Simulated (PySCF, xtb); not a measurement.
# C2HBF−: where a starting geometry ends

The starting geometry of this gas-phase singlet has its atoms placed at random.

```xyz
5

C    -0.3718   -0.6361   -0.3018
C    -0.7786    0.5103   -1.3822
B     0.6075    1.1406    1.0294
F    -0.3483    1.2902   -0.3178
H     0.1101   -1.1107    0.4236
```

Problem. Guess where an optimisation with r2SCAN-D4/def2-SVPD ends from this start.

Solution. It ends as a structure given below by its coordinates. Distances that change by over a tenth: C1–C2 (1.63 → 1.42 Å), C1–H5 (0.99 → 1.11 Å). Contacts that open: C2–F4 (1.39 → 2.78 Å). Contacts that close: C1–B3 (2.43 → 1.44 Å), C2–B3 (2.85 → 1.50 Å), B3–F4 (1.66 → 1.38 Å).

The energy falls by 11.47 eV over 35 steps:

```json
{"step": "1", "E − E(last) (eV)": "11.474"}
{"step": "5", "E − E(last) (eV)": "5.229"}
{"step": "9", "E − E(last) (eV)": "2.468"}
{"step": "12", "E − E(last) (eV)": "1.907"}
{"step": "16", "E − E(last) (eV)": "1.632"}
{"step": "20", "E − E(last) (eV)": "0.611"}
{"step": "24", "E − E(last) (eV)": "0.021"}
{"step": "27", "E − E(last) (eV)": "0.000"}
{"step": "31", "E − E(last) (eV)": "0.000"}
{"step": "35", "E − E(last) (eV)": "0.000"}
```

Final geometry (Å):

```xyz
5

C    -0.0592   -0.6745    0.0665
C    -0.6233   -0.1719   -1.1299
B    -0.2091    0.7508   -0.0230
F    -0.0824    2.0217    0.4922
H     0.1741   -1.6988    0.4150
```

From the same start GFN2-xTB reaches the same bonding as this run.

From so rough a start the end depends on the optimiser's path, so another program may land elsewhere. No frequencies were run, so the end isn't proven a minimum. Run with PySCF 2.14.0, 6.7 min on 2 threads of Intel(R) Xeon(R) Processor @ 2.50GHz (Skylake/Cascade Lake), on a shared host.
